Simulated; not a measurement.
Consider the redistribution: `BB(C)[SiH2]F` + `O[Si](O)(F)F` → `B[Si](O)(O)F` + `CB(F)[SiH2]F`.

Program: an electronic-structure code. Geometries: PBE0-D4/def2-TZVP. ΔE: electronic, gas phase. CCSD(T)/CBS adds triple-zeta CCSD(T) − MP2 to the extrapolated MP2 energy (def2 sets, frozen cores). DFT in def2-TZVPP. One conformer a species, not always the lowest.

```csv
level,ΔE (kJ/mol)
PBE0-D4,46.0
PBE0,44.9
SCS-MP2/def2-TZVPP,42.0
CCSD(T)/def2-TZVPP,43.2
```

Task: What does CCSD(T)/CBS give? (Estimate.)

Result: the program gave: +46.8 kJ/mol. The listed levels differ from it by -0.8, -1.9, -4.8, -3.6 kJ/mol.

Largest T1 diagnostic among the species: 0.013.

From PBE to PBE0 (25 % exact exchange), in def2-TZVPP and without D4, ΔE moves by +3.5 kJ/mol.

CCSD(T)/CBS has its own doubt, a few kJ/mol and more with outer-core shells, so smaller differences from it don't rank the levels.

Wall-clock times of runs on species here: CCSD(T)/def2-TZVPP single point (4 runs), 70 s to 2.8 min each. They ran on 2 to 4 threads of various Arm Neoverse and Intel Xeon processors (where recorded). Some shared hosts; development build.
